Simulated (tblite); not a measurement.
Compound: C4H10BN3.
Bonds: C1–C2, C2–C3, C2–N4, N4–B5, B5–N6, B5–C7, C7–N8 (triple). Hydrogens: H9, H10, H11 on C1; H12 on C2; H13, H14, H15 on C3; H16 on N4; H17, H18 on N6.

Computed with GFN2-xTB (tblite), gas phase: L-BFGS steps from a force-field or distance-geometry start until the largest atomic force falls under 0.01 eV/Å.

Step 65: E = -644.1910 eV
```
atom  x, y, z in Å  |  force x, y, z in eV/Å
C1      1.0988    0.7852    1.0660    0.009  -0.027   0.005
C2      0.9748   -0.4912    0.2419    0.155   0.037  -0.044
C3      1.9287   -0.4303   -0.9624   -0.065  -0.035  -0.057
N4     -0.3825   -0.7479   -0.2054    0.154   0.072  -0.059
B5     -1.5650   -0.0118   -0.0759    0.093  -0.061   0.082
N6     -2.7975   -0.5332   -0.4969   -0.007  -0.162  -0.078
C7     -1.6379    1.3837    0.5422   -0.093   0.186   0.054
N8     -1.8128    2.4380    0.9608   -0.014   0.094   0.042
H9      0.3564    0.8145    1.8588    0.034  -0.058   0.012
H10     2.0855    0.8224    1.5171    0.078   0.028   0.010
H11     0.9681    1.6665    0.4436   -0.023  -0.021  -0.010
H12     1.2819   -1.3342    0.8830   -0.027  -0.055  -0.024
H13     1.7406    0.4812   -1.5233    0.023   0.035  -0.040
H14     1.7667   -1.2747   -1.6304   -0.022  -0.046   0.037
H15     2.9731   -0.4467   -0.6555   -0.110   0.060   0.098
H16    -0.4267   -1.6090   -0.7302   -0.063  -0.063   0.061
H17    -3.6666   -0.0571   -0.3461   -0.045  -0.002  -0.072
H18    -2.8947   -1.4490   -0.8989   -0.076   0.020  -0.016
```

Step 66: E = -644.1962 eV
```
atom  x, y, z in Å  |  force x, y, z in eV/Å
C1      1.0993    0.7854    1.0669    0.049   0.015   0.014
C2      0.9770   -0.4932    0.2473    0.142   0.066  -0.056
C3      1.9190   -0.4296   -0.9673   -0.053  -0.009  -0.043
N4     -0.3827   -0.7600   -0.1844    0.143   0.043  -0.075
B5     -1.5640   -0.0206   -0.0660    0.027   0.024   0.037
N6     -2.7948   -0.5290   -0.5143    0.060  -0.100  -0.017
C7     -1.6356    1.3804    0.5485   -0.083   0.090   0.046
N8     -1.8034    2.4351    0.9691   -0.024   0.092   0.030
H9      0.3672    0.8095    1.8689    0.030  -0.061   0.022
H10     2.0920    0.8329    1.5039    0.073   0.018   0.025
H11     0.9554    1.6679    0.4489   -0.034  -0.038  -0.030
H12     1.2976   -1.3296    0.8893   -0.026  -0.080  -0.026
H13     1.7175    0.4785   -1.5332    0.036  -0.034   0.000
H14     1.7591   -1.2820   -1.6279    0.003  -0.001   0.062
H15     2.9658   -0.4322   -0.6619   -0.156   0.051   0.046
H16    -0.4258   -1.6241   -0.7049   -0.069  -0.053   0.062
H17    -3.6599   -0.0418   -0.3704   -0.025  -0.048  -0.086
H18    -2.8925   -1.4411   -0.9239   -0.094   0.025  -0.010
```

Step 67: E = -644.2027 eV
```
atom  x, y, z in Å  |  force x, y, z in eV/Å
C1      1.1014    0.7857    1.0684    0.085   0.048   0.033
C2      0.9819   -0.4946    0.2530    0.067   0.054  -0.033
C3      1.9041   -0.4288   -0.9740    0.008   0.012   0.004
N4     -0.3794   -0.7733   -0.1612   -0.039   0.079  -0.068
B5     -1.5623   -0.0297   -0.0542    0.093   0.123   0.011
N6     -2.7869   -0.5252   -0.5341    0.072  -0.064   0.027
C7     -1.6358    1.3799    0.5572   -0.062  -0.012   0.032
N8     -1.7947    2.4364    0.9778   -0.027   0.019  -0.007
H9      0.3837    0.7989    1.8838    0.038  -0.053   0.019
H10     2.1025    0.8449    1.4847    0.068   0.018   0.049
H11     0.9381    1.6695    0.4570   -0.048  -0.060  -0.046
H12     1.3147   -1.3261    0.8957   -0.007  -0.077  -0.040
H13     1.6882    0.4741   -1.5448    0.024  -0.080   0.011
H14     1.7463   -1.2927   -1.6206    0.037   0.039   0.054
H15     2.9512   -0.4117   -0.6691   -0.138   0.024  -0.020
H16    -0.4263   -1.6434   -0.6723   -0.056  -0.025   0.066
H17    -3.6478   -0.0266   -0.4019   -0.029  -0.071  -0.091
H18    -2.8878   -1.4309   -0.9569   -0.087   0.027   0.000
```

**Question.** Estimate the geometry and energy of step 68. (The exact step hangs on the optimiser's Hessian estimate; all steps are aligned on step 67, rigid shifts and turns removed.)

**Answer.** E = -644.2067 eV, largest force 0.181 eV/Å
```
atom  x, y, z in Å  |  force x, y, z in eV/Å
C1      1.1046    0.7855    1.0700    0.101   0.041   0.035
C2      0.9852   -0.4947    0.2554   -0.010   0.026   0.009
C3      1.8951   -0.4287   -0.9767    0.023   0.020   0.013
N4     -0.3775   -0.7762   -0.1509   -0.078   0.048  -0.065
B5     -1.5594   -0.0311   -0.0491    0.063   0.170  -0.002
N6     -2.7796   -0.5241   -0.5434    0.040  -0.007   0.057
C7     -1.6381    1.3817    0.5611   -0.034  -0.070   0.016
N8     -1.7932    2.4390    0.9814   -0.033   0.006  -0.013
H9      0.3944    0.7891    1.8923    0.053  -0.034   0.026
H10     2.1113    0.8517    1.4725    0.047   0.017   0.066
H11     0.9281    1.6698    0.4628   -0.054  -0.067  -0.052
H12     1.3214   -1.3273    0.8958    0.005  -0.053  -0.041
H13     1.6718    0.4699   -1.5499    0.004  -0.067  -0.011
H14     1.7381   -1.2987   -1.6139    0.057   0.037   0.025
H15     2.9397   -0.3995   -0.6722   -0.051   0.002  -0.040
H16    -0.4283   -1.6521   -0.6537   -0.047   0.014   0.076
H17    -3.6405   -0.0223   -0.4203   -0.017  -0.073  -0.086
H18    -2.8820   -1.4256   -0.9728   -0.070  -0.013  -0.012
```

The energy changes by -0.0041 eV. The first-order estimate −F·Δx gives -0.0054 eV and the mean of the old and new forces, exact on a quadratic surface, -0.0040 eV. The step makes an angle of 76° with the force vector and moves no atom by more than 0.021 Å.

What follows is the cost of the whole relaxation. Hardware: an Arm Neoverse N1 with one thread, no GPU, shared host with 64 logical CPUs at a one-minute load of 61. Cost: 1.0 s of wall time.
